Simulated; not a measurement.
Two isomers of C3H8BN: A = `BNC(=C)C`, B = `CN1CBC1`.

Calculated with an electronic-structure code (gas phase, PBE0-D4/def2-TZVP geometries, no zero-point term in ΔE). CCSD(T)/CBS is the MP2 limit (def2-TZVPP, def2-QZVPP) plus CCSD(T) − MP2 in def2-TZVPP, frozen cores. Functionals use def2-TZVPP. One conformer a species, not always the lowest.

Which is lower in electronic energy at CCSD(T)/CBS, and by how much? (An estimate is asked.)

The calculation gave: A, by 51.4 kcal/mol.

Give E(B) − E(A) in kcal/mol with r2SCAN-D4, MP2/def2-TZVPP, PBE0-D4, ωB97M-V, HF/def2-TZVPP, CCSD(T)/def2-TZVPP, PBE-D4. (Estimate.)

The calculation gave: r2SCAN-D4 51.1, MP2/def2-TZVPP 50.9, PBE0-D4 47.9, ωB97M-V 49.3, HF/def2-TZVPP 53.0, CCSD(T)/def2-TZVPP 51.4, PBE-D4 49.1. None reverses the order clearly.

Largest T1 diagnostic: 0.013.

In def2-TZVPP, CCSD(T) changes the Hartree–Fock value by −1.7 kcal/mol (the triples alone add +0.6 kcal/mol) and MP2 changes it by −2.1 kcal/mol. From PBE to PBE0 (25 % exact exchange), in def2-TZVPP and without D4, E(B) − E(A) moves by −1.2 kcal/mol.

Wall times of runs on species here (13 atoms): PBE0-D4/def2-TZVPP single point (2 runs), 2.2 to 2.8 s each; PBE0-D4/def2-TZVP vibrational analysis, 2.7 min. They ran on 4 threads of Arm Neoverse V2 (where recorded). Some hosts were shared, so the times are rough. The program was a development build.
